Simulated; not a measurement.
System: scandium atom, Sc, charge 0, multiplicity 2.

Quantity: electron affinity (to the triplet state of charge -1; a negative value means that the extra electron is unbound and the number depends on the basis; each state is the SCF solution reached for its spin; for the triplet the Hartree-Fock reference is unstable and T1 is 0.048; for the doublet the Hartree-Fock reference is unstable and T1 is 0.027), in eV. Cores are frozen in the correlated levels unless marked. The triplet is not the ground state of Sc⁻, which is a singlet. UHF or UKS for open shells. The neutral atom is strongly spin-contaminated with r2SCAN (⟨S²⟩ = 1.25) and less so with PBE0 (0.87), while with BHLYP it is nearly a pure doublet (0.76). No spin-orbit coupling. The frozen core is the preceding noble-gas configuration, with the filled d and f shells of earlier blocks. Non-relativistic. Anions need diffuse functions: def2-D sets add few. 

```
level                program  electron affinity (eV)
-------------------  -------  ----------------------
r2SCAN/def2-TZVPD    unnamed                    0.23
PBE0/def2-TZVPD      unnamed                    0.04
BHLYP/def2-TZVPD     unnamed                   -0.25
CCSD/def2-SVPD       unnamed                   -0.41
CCSD/def2-QZVPPD     unnamed                   -0.08
CCSD(T)/def2-QZVPPD  unnamed                   -0.03
```

The program is a code for electronic structure.
